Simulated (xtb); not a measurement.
xtb input (GFN1-xTB):

```bash
xtb mol.xyz --gfn 1 --sp --chrg -1 --uhf 0
```
mol.xyz:
```
5

C     -1.15883105    -0.01847565    -0.06229433
N      0.23205449    -0.01180046    -0.00486002
C      1.40595747    -0.07138145    -0.02931754
H     -1.57509069    -0.35903733     0.89087131
H     -1.53204927     0.98078321    -0.30717996
```

End of the output:

```
         :::::::::::::::::::::::::::::::::::::::::::::::::::::
         ::                     SUMMARY                     ::
         :::::::::::::::::::::::::::::::::::::::::::::::::::::
         :: total energy              -8.552171114651 Eh    ::
         :: gradient norm              0.015703412962 Eh/a0 ::
         :: HOMO-LUMO gap              3.818344345883 eV    ::
         ::.................................................::
         :: SCC energy                -8.678713305466 Eh    ::
         :: -> electrostatic           0.143086481168 Eh    ::
         :: repulsion energy           0.127537331310 Eh    ::
         :: dispersion energy         -0.000995140494 Eh    ::
         :: halogen bond corr.         0.000000000000 Eh    ::
         :: add. restraining           0.000000000000 Eh    ::
         :: total charge              -1.000000000000 e     ::
         :::::::::::::::::::::::::::::::::::::::::::::::::::::

           -------------------------------------------------
          |                Property Printout                |
           -------------------------------------------------

    * Orbital Energies and Occupations

         #    Occupation            Energy/Eh            Energy/eV
      -------------------------------------------------------------
         1        2.0000           -0.4927253             -13.4077
         2        2.0000           -0.3579604              -9.7406
         3        2.0000           -0.2852740              -7.7627
         4        2.0000           -0.2723285              -7.4104
         5        2.0000           -0.2315876              -6.3018
         6        2.0000           -0.1933564              -5.2615
         7        2.0000           -0.1470617              -4.0018
         8        2.0000           -0.0897521              -2.4423 (HOMO)
         9                          0.0505695               1.3761 (LUMO)
        10                          0.0686025               1.8668
        11                          0.1419563               3.8628
        12                          0.1888938               5.1401
        13                          0.4622771              12.5792
        14                          0.5562272              15.1357
        15                          0.6236519              16.9704
        16                          1.2611338              34.3172
      -------------------------------------------------------------
Note: The following floating-point exceptions are signalling: IEEE_DENORMAL
normal termination of xtb
                  HL-Gap            0.1403216 Eh            3.8183 eV
             Fermi-level           -0.0195913 Eh           -0.5331 eV

  Mulliken/CM5 charges         n(s)   n(p)   n(d)
     1C    -0.37203 -0.40077   1.053  3.319  0.000
     2N    -0.07213 -0.27851   1.472  3.600  0.000
     3C    -0.45071 -0.33897   1.565  2.886  0.000
     4H    -0.05256  0.00912   1.053  0.000  0.000
     5H    -0.05256  0.00912   1.053  0.000  0.000

Wiberg/Mayer (AO) data.
largest (>0.10) Wiberg bond orders for each atom

 ---------------------------------------------------------------------------
     #   Z sym  total        # sym  WBO       # sym  WBO       # sym  WBO
 ---------------------------------------------------------------------------
     1   6 C    3.306 --     2 N    1.075     5 H    0.982     4 H    0.982
                             3 C    0.267
     2   7 N    3.637 --     3 C    2.556     1 C    1.075
     3   6 C    2.886 --     2 N    2.556     1 C    0.267
     4   1 H    1.023 --     1 C    0.982
     5   1 H    1.023 --     1 C    0.982
 ---------------------------------------------------------------------------

Topologies differ in total number of bonds
Writing topology from bond orders to xtbtopo.mol

 dipole moment from electron density (au)
     X       Y       Z
  -0.5621   0.3680   0.3913  total (Debye):    1.976

           -------------------------------------------------
          | TOTAL ENERGY               -8.552171114651 Eh   |
          | GRADIENT NORM               0.015703412962 Eh/α |
          | HOMO-LUMO GAP               3.818344345883 eV   |
           -------------------------------------------------

------------------------------------------------------------------------
------------------------------------------------------------------------
 total:
 SCF:
```
